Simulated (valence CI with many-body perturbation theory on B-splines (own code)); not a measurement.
# Rn XLVI: fill in the table

Computed by relativistic CI+MBPT: five valence electrons over a frozen Dirac-Fock core [Kr], radial functions for each j: 7 s, 7 p, 8 d, 6 f, 4 g, 1 h, with the one-electron correlation potential Σ1, the two-electron term Σ2, the three-electron term Σ3, Breit, model QED; selected CI, second order for the rest, scaled by the run's own slope (own B-spline code, finite nucleus).

The last digits are not significant, and no measured levels were compared; by estimate large intervals hold to a few tenths of a per cent, small ones and those within an open d or f shell to about a per cent. Excitations out of the core, of the other parity, are not computed and may begin above about 164 eV (a cautious bound); beyond it only levels of the ground parity were kept, without lifetimes.

| Level | E (eV) |
| --- | --- |
| (4d3/2^4 4d5/2) J=5/2 | 0.000 |
| (4d3/2^3 4d5/2^2) J=5/2 [a] | 33.587 |
| (4d3/2^3 4d5/2^2) J=7/2 [a] | 39.186 |
| (4d3/2^3 4d5/2^2) J=3/2 [a] | 39.945 |
| (4d3/2^3 4d5/2^2) J=11/2 | ? |
| (4d3/2^3 4d5/2^2) J=9/2 | 42.605 |
| (4d3/2^3 4d5/2^2) J=5/2 [b] | ? |
| (4d3/2^3 4d5/2^2) J=1/2 | 45.989 |
| (4d3/2^3 4d5/2^2) J=7/2 [b] | ? |
| (4d3/2^3 4d5/2^2) J=3/2 [b] | 54.572 |
| (4d3/2^2 4d5/2^3) J=5/2 [a] | ? |
| (4d3/2^2 4d5/2^3) J=7/2 [a] | 76.512 |
| (4d3/2^2 4d5/2^3) J=11/2 | 77.244 |
| (4d3/2^2 4d5/2^3) J=9/2 [a] | 77.945 |
| (4d3/2^2 4d5/2^3) J=1/2 [a] | 79.696 |
| (4d3/2^2 4d5/2^3) J=13/2 | 80.117 |
| (4d3/2^2 4d5/2^3) J=3/2 [a] | 80.726 |
| (4d3/2^2 4d5/2^3) J=5/2 [b] | 81.130 |
| (4d3/2^2 4d5/2^3) J=9/2 [b] | ? |
| (4d3/2^2 4d5/2^3) J=7/2 [b] | ? |

Levels are named by their leading jj configuration (3d3/2^4 stands for four electrons in 3d with j = 3/2), which in mixed levels can hold well under half, so a name can repeat and another be missing. Letters in brackets count levels of one name in rising energy.

**Question.** The levels stand in rising order. What does the calculation give for the missing energies?

**Answer.** (4d3/2^3 4d5/2^2) J=11/2 40.377; (4d3/2^3 4d5/2^2) J=5/2 [b] 44.272; (4d3/2^3 4d5/2^2) J=7/2 [b] 46.274; (4d3/2^2 4d5/2^3) J=5/2 [a] 72.239; (4d3/2^2 4d5/2^3) J=9/2 [b] 84.089; (4d3/2^2 4d5/2^3) J=7/2 [b] 85.028.

The calculation behind this needed 8.5 min (wall time) on one thread of Intel Xeon at 2.3 GHz. The host was shared with other jobs.
